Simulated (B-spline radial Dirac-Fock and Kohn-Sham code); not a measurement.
## The Eu-like isoelectronic sequence (63 electrons), Z = 86 to 103

Model: Dirac-Fock energy differences between relaxed states, corrected for Breit and QED terms. Program: a radial B-spline solver. Binding energies in eV, tabulated ground configurations ([Kr] 4d10 4f14 5s2 5p1 throughout). Correlation and solid-state effects are left out.

| ion | 2p1/2 | 3p1/2 | 3p3/2 | 5s | outermost level | NIST ionisation energy |
| --- | --- | --- | --- | --- | --- | --- |
| Rn²³⁺ | 17932.6 | 4743.0 | 4120.3 | 712.8 | 631.6 (5p) | 680 ± 30 |
| Fr²⁴⁺ | 18536.3 | 4939.3 | 4278.6 | 759.9 | 674.2 (5p) | 720 ± 40 |
| Ra²⁵⁺ | 19155.0 | 5140.9 | 4440.3 | 808.4 | 718.0 (5p) | 770 ± 40 |
| Ac²⁶⁺ | 19789.2 | 5348.1 | 4605.5 | 858.4 | 763.1 (5p) | 820 ± 40 |
| Th²⁷⁺ | 20439.2 | 5560.9 | 4774.1 | 909.9 | 809.5 (5p) | 870 ± 40 |
| Pa²⁸⁺ | 21105.6 | 5779.5 | 4946.1 | 963.0 | 857.2 (5p) | 920 ± 50 |
| U²⁹⁺ | 21788.5 | 6003.8 | 5121.5 | 1017.5 | 906.2 (5p) | 970 ± 50 |
| Np³⁰⁺ | ? | ? | ? | ? | ? | ? |
| Pu³¹⁺ | 23206.4 | 6470.6 | 5482.7 | 1131.2 | 1008.1 (5p) | 1070 ± 50 |
| Am³²⁺ | 23942.4 | 6713.3 | 5668.4 | 1190.5 | 1061.0 (5p) | 1130 ± 60 |
| Cm³³⁺ | 24697.2 | 6962.4 | 5857.6 | 1251.3 | 1115.2 (5p) | 1180 ± 60 |
| Bk³⁴⁺ | 25471.2 | 7218.0 | 6050.2 | 1313.7 | 1170.8 (5p) | 1240 ± 60 |
| Cf³⁵⁺ | 26265.1 | 7480.3 | 6246.3 | 1377.8 | 1227.7 (5p) | 1300 ± 60 |
| Es³⁶⁺ | 27079.6 | 7749.4 | 6445.8 | 1443.6 | 1285.9 (5p) | 1360 ± 70 |
| Fm³⁷⁺ | 27915.3 | 8025.7 | 6648.9 | 1511.0 | 1345.5 (5p) | 1420 ± 70 |
| Md³⁸⁺ | 28773.1 | 8309.2 | 6855.4 | 1580.2 | 1406.5 (5p) | 1480 ± 70 |
| No³⁹⁺ | 29653.6 | 8600.1 | 7065.4 | 1651.1 | 1468.9 (5p) | 1550 ± 80 |
| Lr⁴⁰⁺ | 30557.6 | 8898.8 | 7278.9 | 1723.7 | 1532.7 (5p) | 1620 ± 80 |

Task: Fill in the row of Np³⁰⁺.

Result: 2p1/2 22488.7, 3p1/2 6234.2, 3p3/2 5300.4, 5s 1073.6, outermost 956.5 (5p), NIST 1020 ± 50 eV.

NIST's values are for the lowest levels; a dash marks a value that is missing or belongs to another shell. Their kind here: theoretical. Where a p, d or f shell is open in either ion the computed value averages over both j values and all terms, while the table refers to the lowest levels; that difference holds spin-orbit splitting (largest in heavy or highly charged ions), term energies where several electrons share open shells, and correlation, and it can reach 10 % or more.
